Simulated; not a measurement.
Cost and result up the ladder for Cu(CNMe)(vinyl) (C₄H₆CuN) (12 atoms). The state is a singlet with charge 0. Geometry: r2SCAN-D4/def2-SVP.

```csv
atom,x (Å),y (Å),z (Å)
C1,0.5869,0.2196,-0.7635
C2,2.6567,0.7183,-2.2256
C3,-2.3796,-0.5008,1.3555
C4,-2.3458,-0.7923,2.6728
Cu5,-0.8650,-0.1319,0.2689
N6,1.5288,0.4465,-1.4286
H7,2.3457,0.9125,-3.2635
H8,3.3435,-0.1419,-2.2141
H9,3.1871,1.6027,-1.8407
H10,-3.4004,-0.4906,0.9292
H11,-1.4066,-0.8415,3.2430
H12,-3.2512,-1.0006,3.2666
```

The program on 4 threads of Arm Neoverse V1 on a shared host. Times are rough, and most runs start from the orbitals of an earlier one. ωB97X-V/def2-TZVP serves as the yardstick here, not as an exact answer. Differences are given only for rows in sets of like size (and for xTB, whose basis is part of the method), since another set adds its own error. Binding counts from free atoms at the same level (C triplet, Cu doublet, N quartet, H doublet; other spins of the atoms weren't run), without zero-point energy or a counterpoise term.

Correlated methods freeze 14 core orbitals. The rows differ in basis, and correlated rows in double-zeta sets carry the largest basis error. No other spin state of charge 0 was run. Another isomer (singlet) lies 0.66 eV lower at PBE0-D4/def2-TZVP; other spin states weren't run for this one.

Correlated methods converge slowly with the basis, most of all in double-zeta sets.

```tsv
level	functions	wall time	binding energy per atom (eV)	difference from ωB97X-V/def2-TZVP (eV)	remarks
PBE-D4/def2-SVP	131	1.7 s	4.35	–	–
PBE0-D4/def2-SVP	131	2.1 s	4.20	–	–
revPBE-D4/def2-TZVP	236	3 s	4.15	0.04	–
BLYP-D4/def2-TZVP	236	3.2 s	4.16	0.05	–
PBE-D4/def2-TZVP (with forces)	236	3.6 s	4.27	0.16	–
MP2/def2-TZVP	236	4.4 s	4.07	-0.03	test for broken spin undecided
PBE0-D4/def2-TZVP	236	6 s	4.13	0.02	–
r2SCAN-D4/def2-TZVP	236	7 s	4.14	0.04	–
ωB97X-V/def2-TZVP	236	12 s	4.11	0.00	–
CCSD(T)/def2-SVP	131	23 s	3.93	–	test for broken spin undecided
```
